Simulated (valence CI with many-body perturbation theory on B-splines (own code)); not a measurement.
The numbers below are computed, except where a source is named.
Th⁷⁶⁺ in three bases

Method: relativistic CI+MBPT: four valence electrons over a frozen Dirac-Fock core [Ne], a basis of 9 s, 9 p, 8 d, 6 f, 3 g, 1 h functions for each j, with the one-electron correlation potential Σ1 (screened to all orders), the two-electron term Σ2, the three-electron term Σ3, Breit, model QED; selected single and double excitations, second order for the rest, scaled by the run's own slope (own B-spline code, finite nucleus).

No measured spectrum was set against this ion. As an estimate, large intervals hold to a few tenths of a per cent, small ones and those within an open d or f shell to about a per cent.

The reference run has the lowest level (3s^2 3p1/2^2) J=0 and an ionisation energy of 10788.9 eV. Its largest variational space holds 19999 state functions.

Levels are named by their leading jj configuration (3d3/2^4 stands for four electrons in 3d with j = 3/2), which in mixed levels can hold well under half, so a name can repeat and another be missing.

Changed runs:
A. basis 6 s, 6 p, 5 d, 3 f, 1 g
B. basis 5 s, 5 p, 4 d, 2 f

Excitation energies of the reference run in cm⁻¹, and shifts in cm⁻¹:

```csv
Level,Reference,A,B
(3s^2 3p1/2 3p3/2) J=1,7424880,-107,-367
(3s^2 3p1/2 3p3/2) J=2,7515870,+29,+74
(3s 3p1/2^2 3p3/2) J=2,9324140,-138,-430
(3s 3p1/2^2 3p3/2) J=1,9576360,-41,-102
(3s^2 3p1/2 3d3/2) J=2,9700080,+110,+246
(3s^2 3p1/2 3d3/2) J=1,10206100,+362,+1296
(3s^2 3p1/2 3d5/2) J=2,11529000,+165,+484
(3s^2 3p1/2 3d5/2) J=3,11551000,+305,+940
(3s 3p1/2^2 3d3/2) J=1,11647400,+8.8,-8.6
(3s 3p1/2^2 3d3/2) J=2,11727500,+121,+400
(3s 3p1/2^2 3d5/2) J=3,13428500,+127,+298
(3s 3p1/2^2 3d5/2) J=2,13576200,+311,+1038
Ionisation energy (eV),10788.9,-0.031,-0.13
```

Timing: 3 timed runs behind this needed 13 to 32 s of wall time each, on one thread of AMD EPYC 7R43 (Zen 3). The hosts were shared, so the times are rough.
